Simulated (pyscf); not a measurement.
HO–Si(OH)(OH)–O–C•(F)–F (SMILES O[Si](O)(O)O[C](F)F) → O=C•–F (SMILES O=[C]F) + HO–Si(OH)(OH)–F (SMILES O[Si](O)(O)F) (elimination; doublet surface; C–F, O–Si broken, F–Si formed). Optimised with ωB97X-D3(BJ)/def2-SVP in PySCF. Energies in kcal/mol from the reactant's lowest minimum found.

```csv
level,barrier,reaction energy
PBE/def2-TZVP,25.9,-7.3
r²SCAN/def2-TZVP,28.4,-3.3
B3LYP-D3(BJ)/def2-TZVP,…,…
PBE0-D3(BJ)/def2-TZVP,…,-1.5
M06-2X/def2-TZVP,33.8,-1.3
HF/def2-TZVP,44.5,-5.5
```

### Question
Complete the blanks.

### Answer

- B3LYP-D3(BJ)/def2-TZVP, barrier: 31.0
- B3LYP-D3(BJ)/def2-TZVP, reaction energy: -6.4
- PBE0-D3(BJ)/def2-TZVP, barrier: 30.9

The functionals in the table span 8.0 kcal/mol in this barrier, from PBE to M06-2X. One saddle was located; it need not be the lowest between these sides.
